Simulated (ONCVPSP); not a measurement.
How hard is this holmium ONCV potential?

Ho, optimised norm-conserving Vanderbilt (ONCV), made with ONCVPSP 4.0.1 (PBEsol, scalar-relativistic). Core [Kr] 4d10, reference 4f11 5s2 5p6 6s1 (charge +1). Waves: 5s+6s: rc 1.90 bohr, ncon 4, nbas 9, qcut 5.9 1/bohr, 2 projectors; 5p: rc 2.20 bohr, ncon 4, nbas 7, qcut 6 1/bohr, 2 projectors, debl 0.6 Ha; d scattering state at 0.1 Ha: rc 2.40 bohr, ncon 3, nbas 6, qcut 4.1 1/bohr, 2 projectors, debl 2.7 Ha; 4f: rc 1.10 bohr, ncon 3, nbas 8, qcut 17.6 1/bohr, 2 projectors, debl 2.1 Ha. Local part: polynomial inside 1.10 bohr (lpopt 5, dvloc0 0 Ha). Core correction: Teter function, fcfact 2.5, rcfact 1.75.

In the p channel the program set the typed energies aside and used -1.193, 0.250 Ha. In the d channel the program set the typed energies aside and used 0.050, 2.750 Ha.

Question: For each optimised wave give the share of its norm inside rc, the residual kinetic energy above qcut (Ha) and the cutoffs (Ha) for errors of 10, 1, 0.1 and 0.01 mHa per electron.

Answer:

```tsv
wave	norm inside rc	residual KE	10 mHa	1 mHa	0.1 mHa	0.01 mHa
5s	0.916	2.0e-05	10.0	13.2	15.7	28.5
6s	0.053	1.2e-05	7.3	12.0	15.1	17.8
5p	0.893	5.9e-07	5.9	7.5	9.7	14.8
p projector 2	0.055	2.5e-06	4.7	6.6	11.6	16.0
d projector 1	0.157	2.3e-04	5.2	7.2	11.3	24.3
d projector 2	0.140	7.9e-03	8.2	15.2	29.2	38.6
4f	0.778	8.9e-06	104.2	119.8	132.7	151.1
f projector 2	0.039	8.3e-08	89.4	108.9	124.5	136.4
```

The occupied waves need 120 Ha and 133 Ha for 1 and 0.1 mHa. Note: ghosts flagged at negative energy: s at -24.0 eV; GHOST(+) flagged for d at 87.8 eV, p at 125.0 eV. A true bound ghost makes a file unfit for plane-wave use. Tests left out (the all-electron energies of this program are off by 10 to 40 meV for near-neutral 4f atoms).

Run time: the ONCVPSP run behind this took 6.4 s of wall time on one thread (processor not recorded).
